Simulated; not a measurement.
Reactions of `O[Si]1(F)CS1`.

Calculated with an electronic-structure code (gas phase, PBE0-D4/def2-TZVP geometries, no zero-point term in ΔE). CCSD(T)/CBS is the MP2 limit (def2-TZVPP, def2-QZVPP) plus CCSD(T) − MP2 in def2-TZVPP, frozen cores. This one scheme is used for every species. Elements past krypton have def2 core potentials. For Ge, Sn outer-core shells are correlated without core-valence functions, which leaves a few kJ/mol of doubt a bond. Scalar relativity is left out up to krypton. One conformer a species, not always the lowest. Close contacts that the SMILES don't draw, and that count in the energies: O···B 1.66 Å in `BC(C)(C)O`.

(1) Order these by ΔE at CCSD(T)/CBS, lowest first. (Best estimate.)
A. `O[Si]1(F)CS1` → `OC1(F)[SiH2]S1`
B. `O[Si]1(F)CS1` + `BC(C)(C)F` → `F[Si]1(F)CS1` + `BC(C)(C)O`
C. `O[Si]1(F)CS1` + `C=CC=S` → `F[SiH]1CS1` + `C=CC(O)=S`
D. `O[Si]1(F)CS1` → `O[C@@H]1S[Si@H]1F`
E. `O[Si]1(F)CS1` + GeH₄ → `F[Si]1([GeH3])CS1` + H₂O
F. `O[Si]1(F)CS1` + `[CH3][SnH2][AlH2]` → `C[Si]1(F)CS1` + `[OH][SnH2][AlH2]`
G. `O[Si]1(F)CS1` + CH₄ → `C[Si]1(F)CS1` + H₂O
H. `O[Si]1(F)CS1` + H–F → `F[Si]1(F)CS1` + H₂O

Largest T1 diagnostic: 0.018, for `C=CC(O)=S`.

Results:

(1) B (-42.1 kJ/mol), H (-29.2 kJ/mol), F (+60.7 kJ/mol), E (+79.1 kJ/mol), G (+94.5 kJ/mol), C (+117.4 kJ/mol), D (+191.4 kJ/mol), A (+392.8 kJ/mol).

Wall-clock times of runs on species here (2 to 14 atoms): PBE0-D4/def2-TZVPP single point (17 runs), 0.15 to 4.6 s each; PBE0-D4/def2-TZVP vibrational analysis (15 runs), 0.8 s to 3.2 min each. They ran on 2 to 4 threads of various AMD EPYC, Arm Neoverse and Intel Xeon processors (where recorded). Some hosts were shared with other jobs. The program was a development build.
